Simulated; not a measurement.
All-electron atom: Ru I in [Kr] 4d7 5s1 (the NIST ground configuration).

Method: scalar-relativistic Kohn-Sham, revPBE, spin-polarised, spherical densities, finite nucleus; open shells are filled with parallel spins first (spin-orbit coupling, left out, can overturn this in heavy ions); Fermi nuclear charge, rms radius 4.4809 fm; computed with a radial shooting solver on a logarithmic mesh with Libxc functionals.

Energy parts (hartree):
part                        energy
total                  -4530.96084
kinetic                 4685.30959
electron-nucleus      -10930.13835
Hartree                 1847.54211
exchange-correlation    -133.67419

Orbitals (lengths in bohr, moments of r in powers of bohr; r(max) is where P^2 peaks):
[
 {"orbital": "1s up", "occ.": "1", "eigenvalue (hartree)": "-806.1845", "<1/r>": "45.88", "r(max)": "0.02172"},
 {"orbital": "1s down", "occ.": "1", "eigenvalue (hartree)": "-806.1841", "<1/r>": "45.88", "r(max)": "0.02172"},
 {"orbital": "2s up", "occ.": "1", "eigenvalue (hartree)": "-115.9105", "<1/r>": "10.37", "r(max)": "0.1229"},
 {"orbital": "2s down", "occ.": "1", "eigenvalue (hartree)": "-115.8963", "<1/r>": "10.37", "r(max)": "0.1229"},
 {"orbital": "2p up", "occ.": "3", "eigenvalue (hartree)": "-103.7990", "<1/r>": "10.05", "r(max)": "0.09825"},
 {"orbital": "2p down", "occ.": "3", "eigenvalue (hartree)": "-103.7883", "<1/r>": "10.06", "r(max)": "0.09824"},
 {"orbital": "3s up", "occ.": "1", "eigenvalue (hartree)": "-20.40629", "<1/r>": "3.595", "r(max)": "0.3616"},
 {"orbital": "3s down", "occ.": "1", "eigenvalue (hartree)": "-20.39906", "<1/r>": "3.595", "r(max)": "0.3616"},
 {"orbital": "3p up", "occ.": "3", "eigenvalue (hartree)": "-16.42708", "<1/r>": "3.423", "r(max)": "0.3549"},
 {"orbital": "3p down", "occ.": "3", "eigenvalue (hartree)": "-16.41877", "<1/r>": "3.423", "r(max)": "0.3549"},
 {"orbital": "3d up", "occ.": "5", "eigenvalue (hartree)": "-10.02977", "<1/r>": "3.195", "r(max)": "0.3011"},
 {"orbital": "3d down", "occ.": "5", "eigenvalue (hartree)": "-10.01668", "<1/r>": "3.195", "r(max)": "0.3012"},
 {"orbital": "4s up", "occ.": "1", "eigenvalue (hartree)": "-2.82676", "<1/r>": "1.341", "r(max)": "0.9157"},
 {"orbital": "4s down", "occ.": "1", "eigenvalue (hartree)": "-2.75979", "<1/r>": "1.346", "r(max)": "0.9137"},
 {"orbital": "4p up", "occ.": "3", "eigenvalue (hartree)": "-1.72867", "<1/r>": "1.193", "r(max)": "0.9846"},
 {"orbital": "4p down", "occ.": "3", "eigenvalue (hartree)": "-1.65632", "<1/r>": "1.199", "r(max)": "0.9817"},
 {"orbital": "4d up", "occ.": "5", "eigenvalue (hartree)": "-0.21740", "<1/r>": "0.8113", "r(max)": "1.217"},
 {"orbital": "4d down", "occ.": "2", "eigenvalue (hartree)": "-0.13778", "<1/r>": "0.8061", "r(max)": "1.209"},
 {"orbital": "5s up", "occ.": "1", "eigenvalue (hartree)": "-0.17246", "<1/r>": "0.3884", "r(max)": "2.698"},
 {"orbital": "5s down", "occ.": "0", "eigenvalue (hartree)": "-0.11523", "<1/r>": "0.3587", "r(max)": "2.813"},
 {"orbital": "5p up", "occ.": "0", "eigenvalue (hartree)": "-0.04238", "<1/r>": "0.2516", "r(max)": "3.747"}
]

The highest occupied level is 4d down at -3.749 eV. The electron density at the nucleus is 1.126e+05 e/bohr^3 (large components only).

Timing: the run behind this needed 0.24 s on one thread (processor not recorded).
